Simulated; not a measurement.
Results of a calculation; reference values are marked as such.
Species: the lutetium ion Lu2+. Configuration: [Xe] 4f14 6s1. Code: a radial shooting solver on a logarithmic mesh with Libxc functionals. Model: scalar-relativistic Kohn-Sham, PBE, spin-polarised, spherical densities, point nucleus; open shells are filled with parallel spins first (spin-orbit coupling, left out, can overturn this in heavy ions).

Radial electron density D(r) = 4 pi r^2 rho(r):

r (bohr),D(r) (e/bohr),spin D(r)
0.001111,7.583,0.000474
0.001294,9.579,0.000596
0.001506,12.05,0.000746
0.00174,14.90,0.000919
0.002025,18.55,0.00114
0.002358,22.94,0.00139
0.002745,28.14,0.00169
0.003195,34.21,0.00203
0.00372,41.15,0.00240
0.00433,48.90,0.00279
0.005041,57.29,0.00318
0.005869,66.04,0.00353
0.006832,74.71,0.00380
0.007891,82.33,0.00392
0.009186,89.12,0.00385
0.01069,93.94,0.00351
0.01245,96.27,0.00288
0.01449,95.91,0.00197
0.01687,93.25,0.000913
0.01964,89.39,-0.0000790
0.02287,86.13,-0.000668
0.02662,85.59,-0.000469
0.03099,89.54,0.000803
0.03608,98.41,0.00313
0.04167,109.9,0.00582
0.04851,121.8,0.00814
0.05647,128.8,0.00864
0.06574,127.4,0.00657
0.07653,118.1,0.00268
0.08909,106.1,-0.000395
0.1037,98.83,0.000541
0.1207,101.2,0.00643
0.1406,110.5,0.0135
0.1636,116.9,0.0146
0.189,111.4,0.00675
0.22,92.56,-0.00539
0.2561,70.28,-0.00898
0.2982,57.65,0.00192
0.3471,58.89,0.0155
0.4041,66.06,0.0121
0.4704,67.54,-0.00900
0.5477,58.84,-0.0207
0.6376,44.34,0.00448
0.7422,30.97,0.0581
0.8641,22.11,0.0962
0.9979,17.18,0.0835
1.162,13.47,0.0289
1.352,9.929,-0.00855
1.574,6.518,0.0345
1.833,3.778,0.167
2.134,2.018,0.329
2.484,1.099,0.442
2.892,0.6610,0.452
3.367,0.4137,0.361
3.919,0.2347,0.224
4.526,0.1149,0.113
5.269,0.04223,0.0420
6.134,0.01134,0.0113
7.141,0.002103,0.00210
8.314,0.0002567,0.000257

D(r) has 4 maxima, at r = 0.0132, 0.0597, 0.166, 0.448 bohr, and minima at 0.0252, 0.108, 0.315 bohr, inside which lie 1.91, 11.10, 29.75 electrons.

Run time: the run behind this took 0.31 s of wall time on one thread (processor not recorded).
